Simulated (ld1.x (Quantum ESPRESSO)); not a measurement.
PBEsol ultrasoft dataset for Tb (Z = 65), scalar-relativistic all-electron reference.

Tb (Z = 65), ultrasoft, made with ld1.x (Quantum ESPRESSO) 7.5 (PBEsol, scalar-relativistic). Core [Kr], reference 4d10 4f9 5s2 5p6 5d0 6s2 6p0. Waves: 5s (bound): rcut 1.70, rcutus 3.14 bohr; 6s (bound): rcut 1.70, rcutus 3.14 bohr; 5p (bound): rcut 2.70, rcutus 3.10 bohr; 6p (bound, empty): rcut 2.70, rcutus 3.10 bohr; 4d (bound): rcut 0.90, rcutus 1.25 bohr; 5d (bound, empty): rcut 0.90, rcutus 1.25 bohr; 4f (bound): rcut 0.70, rcutus 0.75 bohr; 4f channel at 0.7 Ry: rcut 0.70, rcutus 0.75 bohr. Local part: all-electron potential smoothed inside 2.15 bohr (lloc = -1). Core correction: none. Augmentation charge: PSQ, radius 0.65 bohr.

Calculated quality:

* Configuration tests: test run stopped at test 1 of 7 (negative rho)
* Lowest eigenvalue of the overlap operator: -0.88 (p channel); it is negative, so in a basis up to 400 Ry S is not positive definite and the file is unfit for use
* Density cutoff estimated by the generator: 1259 Ry

The ghost test of this file was not conclusive. Its overlap operator is not positive definite in a basis up to 400 Ry (lowest eigenvalue s -0.07, p -0.88), so the file is unfit for use: the generalised eigenproblem breaks down once the basis is large enough, and its test numbers describe a broken file.

Generation and tests took about 3.6 s on one core of a shared server CPU.
